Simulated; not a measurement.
The numbers below are computed, except where a source is named.
Bi3+, 80 electrons, occupied as [Hg]. Level of theory: Dirac Kohn-Sham, BLYP, spin-unpolarised, spherical densities, point nucleus (a radial shooting solver on a logarithmic mesh with Libxc functionals).

Unscreened Slater integrals over Kohn-Sham orbitals (cm^-1). Large and small components are both included. Empty in this configuration: 6p1/2.

integral          value
F0(6s1/2,6s1/2)   97658
F0(6s1/2,5d5/2)  114450
G2(6s1/2,5d5/2)   25090
F0(6s1/2,5d3/2)  115200
G2(6s1/2,5d3/2)   22932
F0(6s1/2,5p3/2)  119150
G1(6s1/2,5p3/2)   10637
F0(6s1/2,6p1/2)   90318
G1(6s1/2,6p1/2)   61059
F0(5d5/2,5d5/2)  159980
F2(5d5/2,5d5/2)   83896
F4(5d5/2,5d5/2)   56158
F0(5d5/2,5d3/2)  162570
F2(5d5/2,5d3/2)   85189
G2(5d5/2,5d3/2)   85037
G4(5d5/2,5d3/2)   56957
F0(5d5/2,5p3/2)  177210
F2(5d5/2,5p3/2)   90450
G1(5d5/2,5p3/2)  111500
G3(5d5/2,5p3/2)   69486
F0(5d5/2,6p1/2)  101980
G3(5d5/2,6p1/2)   14341
F0(5d3/2,5d3/2)  165310
F2(5d3/2,5d3/2)   86722
F0(5d3/2,5p3/2)  180910
F2(5d3/2,5p3/2)   93415
G1(5d3/2,5p3/2)  116790
G3(5d3/2,5p3/2)   72814
F0(5d3/2,6p1/2)  102500
G1(5d3/2,6p1/2)   15809
F0(5p3/2,5p3/2)  202530
F2(5p3/2,5p3/2)  109200
F0(5p3/2,6p1/2)  105250
G2(5p3/2,6p1/2)  6834.9
F0(6p1/2,6p1/2)   84726

Timing: the run behind this needed 0.26 s of wall time on one thread of Arm Neoverse N1. The host was shared with other jobs.
